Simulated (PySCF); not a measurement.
PySCF input (M06-2X/def2-TZVPD):

```python
from pyscf import gto, scf, dft

mol = gto.M(
    atom='''
    Br    0.45647256    0.12021248    0.60563609
    H    -0.45395635   -0.03537001   -0.50943068
    O    -1.56158892   -0.33487649   -1.98762557
    H    -1.95477863   -1.21478797   -1.96895628
    H    -1.07509338   -0.27826687   -2.81787152
    ''',
    basis='def2-tzvpd',
    charge=0,
    spin=2,
    verbose=4,
)

mf = dft.UKS(mol, xc='m062x').density_fit(auxbasis='def2-universal-jkfit')
mf.grids.level = 4
mf.conv_tol = 1e-9
mf.max_cycle = 100
mf.max_memory = 1500
mf.kernel()
if not mf.converged:
    mf = mf.newton()
    mf.kernel(mf.make_rdm1())
for _ in range(2):
    mo, _, stable, _ = mf.stability(return_status=True)
    if stable:
        break
    mf.kernel(mf.make_rdm1(mo, mf.mo_occ))
mf.analyze()
```

End of the output:

```
Extra cycle  E= -2650.9740594919  delta_E= -9.82e-11  |g|= 3.68e-06  |ddm|= 7.75e-05
converged SCF energy = -2650.9740594919  <S^2> = 2.0066135  2S+1 = 3.0044057
uhf_internal: lowest eigs of H = [0.00106444 0.03722924 0.11100971]
<class 'pyscf.df.df_jk.DFUKS'> wavefunction is stable in the internal stability analysis
**** SCF Summaries ****
Total Energy =                       -2650.974059491900789
Nuclear Repulsion Energy =              79.108308705499994
One-electron Energy =                -3842.905624891191110
Two-electron Energy =                 1112.823256693790199
Two-electron Coulomb Energy =         1213.814591599480309
DFT Exchange-Correlation Energy =     -100.991334905690138
HOMO-LUMO gap [eV] =                    -2.896776176331823
**** MO energy ****
                             alpha | beta                alpha | beta
MO #1   energy= -485.465436813077  | -485.460539239393  occ= 1 | 1
MO #2   energy= -63.4486016926712  | -63.4453456863393  occ= 1 | 1
MO #3   energy= -57.2711565621337  | -57.2628065266803  occ= 1 | 1
MO #4   energy= -57.2655091470823  | -57.2625013565753  occ= 1 | 1
MO #5   energy= -57.2637460381176  | -57.26217741928    occ= 1 | 1
MO #6   energy= -19.6318576881078  | -19.6285541910045  occ= 1 | 1
MO #7   energy= -9.11620092315545  | -9.10929194870481  occ= 1 | 1
MO #8   energy= -6.94649653272785  | -6.92918984830438  occ= 1 | 1
MO #9   energy= -6.93071680973869  | -6.92763393068356  occ= 1 | 1
MO #10  energy= -6.9251963557647   | -6.92224340002995  occ= 1 | 1
MO #11  energy= -2.97682724834355  | -2.96853108663688  occ= 1 | 1
MO #12  energy= -2.97321400214224  | -2.96677828904721  occ= 1 | 1
MO #13  energy= -2.96870337016703  | -2.96171096856189  occ= 1 | 1
MO #14  energy= -2.95836768231497  | -2.95621442664659  occ= 1 | 1
MO #15  energy= -2.95761550061644  | -2.9558344208588   occ= 1 | 1
MO #16  energy= -1.1412339750823   | -1.13407498558549  occ= 1 | 1
MO #17  energy= -0.964766885130913 | -0.884135561925078 occ= 1 | 1
MO #18  energy= -0.613241630171252 | -0.611144225429548 occ= 1 | 1
MO #19  energy= -0.561586883743317 | -0.518420567397293 occ= 1 | 1
MO #20  energy= -0.479204674359568 | -0.466071394633062 occ= 1 | 1
MO #21  energy= -0.473944670851436 | -0.408309821401885 occ= 1 | 1
MO #22  energy= -0.432984607105268 | -0.399224464117528 occ= 1 | 1
MO #23  energy= -0.410110624944401 | -0.211443734382179 occ= 1 | 0
MO #24  energy= -0.104989172523304 | -0.0231349589846501 occ= 1 | 0
MO #25  energy= 0.0181374694720553 | 0.0176612440754668 occ= 0 | 0
MO #26  energy= 0.0399824765987042 | 0.0252183173383014 occ= 0 | 0
MO #27  energy= 0.0422138073411249 | 0.0370407510551075 occ= 0 | 0
MO #28  energy= 0.0616119465509362 | 0.0417314452305334 occ= 0 | 0
MO #29  energy= 0.0808970777757718 | 0.0646309557964945 occ= 0 | 0
MO #30  energy= 0.0816752685194904 | 0.0710401665182181 occ= 0 | 0
MO #31  energy= 0.095819952904166  | 0.0850658689538006 occ= 0 | 0
MO #32  energy= 0.135039867124788  | 0.100337828943927  occ= 0 | 0
MO #33  energy= 0.140836890787373  | 0.101108568496581  occ= 0 | 0
MO #34  energy= 0.14560247392366   | 0.108313448637429  occ= 0 | 0
MO #35  energy= 0.146425451201199  | 0.114355195228067  occ= 0 | 0
MO #36  energy= 0.157061513709893  | 0.150949727371165  occ= 0 | 0
MO #37  energy= 0.191541771815838  | 0.160517410360738  occ= 0 | 0
MO #38  energy= 0.216188736533643  | 0.172783539795441  occ= 0 | 0
MO #39  energy= 0.222633793055151  | 0.19277326614666   occ= 0 | 0
MO #40  energy= 0.248785584225989  | 0.206745312226183  occ= 0 | 0
MO #41  energy= 0.258033850645192  | 0.229360248414437  occ= 0 | 0
MO #42  energy= 0.271065194818392  | 0.260894420393833  occ= 0 | 0
MO #43  energy= 0.290278877518968  | 0.264790807344627  occ= 0 | 0
MO #44  energy= 0.316222212954154  | 0.27876582334155   occ= 0 | 0
MO #45  energy= 0.331894829890838  | 0.293097356374962  occ= 0 | 0
MO #46  energy= 0.344959093469792  | 0.304647507751218  occ= 0 | 0
MO #47  energy= 0.370622100854681  | 0.340364749331715  occ= 0 | 0
MO #48  energy= 0.375498792840033  | 0.343415653500653  occ= 0 | 0
MO #49  energy= 0.391230852009151  | 0.353629391749108  occ= 0 | 0
MO #50  energy= 0.405536866357003  | 0.378404871916979  occ= 0 | 0
MO #51  energy= 0.406951754813708  | 0.380047515880528  occ= 0 | 0
MO #52  energy= 0.440290495562945  | 0.426718844493791  occ= 0 | 0
MO #53  energy= 0.443920377688219  | 0.443329741822046  occ= 0 | 0
MO #54  energy= 0.450646158616587  | 0.446864780058621  occ= 0 | 0
MO #55  energy= 0.473310761127381  | 0.447922553673283  occ= 0 | 0
MO #56  energy= 0.537954728559981  | 0.509015447335541  occ= 0 | 0
MO #57  energy= 0.549101276713104  | 0.519303536466463  occ= 0 | 0
MO #58  energy= 0.567870997803166  | 0.527348759789053  occ= 0 | 0
MO #59  energy= 0.60131973778945   | 0.568054409073033  occ= 0 | 0
MO #60  energy= 0.62839270427246   | 0.591541419027605  occ= 0 | 0
MO #61  energy= 0.639869100367853  | 0.593006756697619  occ= 0 | 0
MO #62  energy= 0.655918299363804  | 0.643838048773105  occ= 0 | 0
MO #63  energy= 0.747966425291223  | 0.704109904320549  occ= 0 | 0
MO #64  energy= 0.751517412073151  | 0.709585510208607  occ= 0 | 0
MO #65  energy= 0.835722719028077  | 0.803331327102185  occ= 0 | 0
MO #66  energy= 0.927715835705037  | 0.892712284402975  occ= 0 | 0
MO #67  energy= 1.01180935213813   | 0.983872615611524  occ= 0 | 0
MO #68  energy= 1.05637236445047   | 1.0367872881206    occ= 0 | 0
MO #69  energy= 1.2112248592132    | 1.21485973644746   occ= 0 | 0
MO #70  energy= 1.3341490117757    | 1.36964245391519   occ= 0 | 0
MO #71  energy= 1.3570251718758    | 1.37968253288877   occ= 0 | 0
MO #72  energy= 1.41145110869098   | 1.4148393228407    occ= 0 | 0
MO #73  energy= 1.45884907969123   | 1.46902264647797   occ= 0 | 0
MO #74  energy= 1.46342748941634   | 1.4695624399089    occ= 0 | 0
MO #75  energy= 1.46992973576393   | 1.50058531567418   occ= 0 | 0
MO #76  energy= 1.47112166549501   | 1.504392297654     occ= 0 | 0
MO #77  energy= 1.47317762431354   | 1.51515084230817   occ= 0 | 0
MO #78  energy= 1.47417665682487   | 1.51578685805074   occ= 0 | 0
MO #79  energy= 1.49925848810821   | 1.51740499951816   occ= 0 | 0
MO #80  energy= 1.52810148152726   | 1.52913407965652   occ= 0 | 0
MO #81  energy= 1.61014811735918   | 1.61521677411211   occ= 0 | 0
MO #82  energy= 1.63932699032877   | 1.63785649111182   occ= 0 | 0
MO #83  energy= 1.64174242735905   | 1.64446148658196   occ= 0 | 0
MO #84  energy= 1.65252832053778   | 1.68597873660365   occ= 0 | 0
MO #85  energy= 1.68750100169527   | 1.69956556665547   occ= 0 | 0
MO #86  energy= 1.72170953781666   | 1.73328258202138   occ= 0 | 0
MO #87  energy= 1.77571328449707   | 1.75692966921932   occ= 0 | 0
MO #88  energy= 1.82885916703081   | 1.82152361284348   occ= 0 | 0
MO #89  energy= 1.87053174303615   | 1.86197840687433   occ= 0 | 0
MO #90  energy= 2.00344541144783   | 2.02277185110422   occ= 0 | 0
MO #91  energy= 2.03767565417471   | 2.05494300257233   occ= 0 | 0
MO #92  energy= 2.04800308878267   | 2.05637655586595   occ= 0 | 0
MO #93  energy= 2.18837135071505   | 2.18759117989577   occ= 0 | 0
MO #94  energy= 2.22377289821203   | 2.22252690095623   occ= 0 | 0
MO #95  energy= 2.35860067814648   | 2.34996302836932   occ= 0 | 0
MO #96  energy= 2.51060773296742   | 2.56171760048146   occ= 0 | 0
MO #97  energy= 2.56948136663273   | 2.5619594970657    occ= 0 | 0
MO #98  energy= 2.57982019080813   | 2.64380449981612   occ= 0 | 0
MO #99  energy= 2.84270120763456   | 2.83474100362772   occ= 0 | 0
MO #100 energy= 2.84428117620704   | 2.83834591040987   occ= 0 | 0
MO #101 energy= 2.91892476639583   | 2.93971076237362   occ= 0 | 0
MO #102 energy= 3.04123294735383   | 3.03633132284244   occ= 0 | 0
MO #103 energy= 3.23651184393984   | 3.24102319442615   occ= 0 | 0
MO #104 energy= 3.80713066891229   | 3.79979832618245   occ= 0 | 0
[...]
```

This state (charge 0, triplet) is run at the relaxed geometry of the species with charge 0 and multiplicity 1, and is a spin state other than that species' own.
